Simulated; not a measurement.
Results of a calculation; reference values are marked as such.
No LXIII, configuration [Kr] 4d4.

Level of theory: non-relativistic Kohn-Sham, PBE, spin-polarised, spherical densities, point nucleus; open shells are filled with parallel spins first (spin-orbit coupling, left out, can overturn this in heavy ions); relativity is left out, which matters for an element this heavy (a radial shooting solver on a logarithmic mesh with Libxc functionals).

Energy parts (eV):
| part | energy |
|---|---|
| total | -807065.50 |
| kinetic | 807001.67 |
| electron-nucleus | -1750633.66 |
| Hartree | 146501.79 |
| exchange-correlation | -9935.31 |

Orbitals (lengths in bohr, moments of r in powers of bohr; r(max) is where P^2 peaks):
\begin{tabular}{lrrrrr}
orbital & occ. & eigenvalue (eV) & r(max) & <r> & <r^4> \\ \hline
1s up & 1 & -128068.4 & 0.009841 & 0.01481 & 2.161e-07 \\
1s down & 1 & -128068.3 & 0.009841 & 0.01481 & 2.161e-07 \\
2s up & 1 & -25632.98 & 0.05307 & 0.06170 & 0.00003306 \\
2s down & 1 & -25624.79 & 0.05307 & 0.06170 & 0.00003306 \\
2p up & 3 & -24997.74 & 0.04102 & 0.05197 & 0.00002037 \\
2p down & 3 & -24991.39 & 0.04102 & 0.05197 & 0.00002036 \\
3s up & 1 & -9176.309 & 0.1414 & 0.1501 & 0.0009570 \\
3s down & 1 & -9171.535 & 0.1413 & 0.1500 & 0.0009536 \\
3p up & 3 & -8873.213 & 0.1321 & 0.1418 & 0.0008155 \\
3p down & 3 & -8868.755 & 0.1321 & 0.1417 & 0.0008127 \\
3d up & 5 & -8318.899 & 0.1024 & 0.1222 & 0.0005008 \\
3d down & 5 & -8312.768 & 0.1024 & 0.1222 & 0.0004998 \\
4s up & 1 & -4501.695 & 0.2883 & 0.2896 & 0.01214 \\
4s down & 1 & -4485.746 & 0.2884 & 0.2899 & 0.01220 \\
4p up & 3 & -4360.053 & 0.2824 & 0.2843 & 0.01162 \\
4p down & 3 & -4343.763 & 0.2825 & 0.2847 & 0.01168 \\
4d up & 4 & -4108.589 & 0.2651 & 0.2706 & 0.01010 \\
4d down & 0 & -4091.584 & 0.2652 & 0.2709 & 0.01015 \\
\end{tabular}

The highest occupied level is 4d up at -4108.6 eV. The density falls to 0.001 e/bohr^3 at r = 0.77 bohr. The spin density at the nucleus is -8.86 e/bohr^3 (1s -1.91, 2s -7.98, 3s -13.97, 4s 15.01).

Time and hardware: the calculation behind this needed 0.12 s on one thread (processor not recorded).
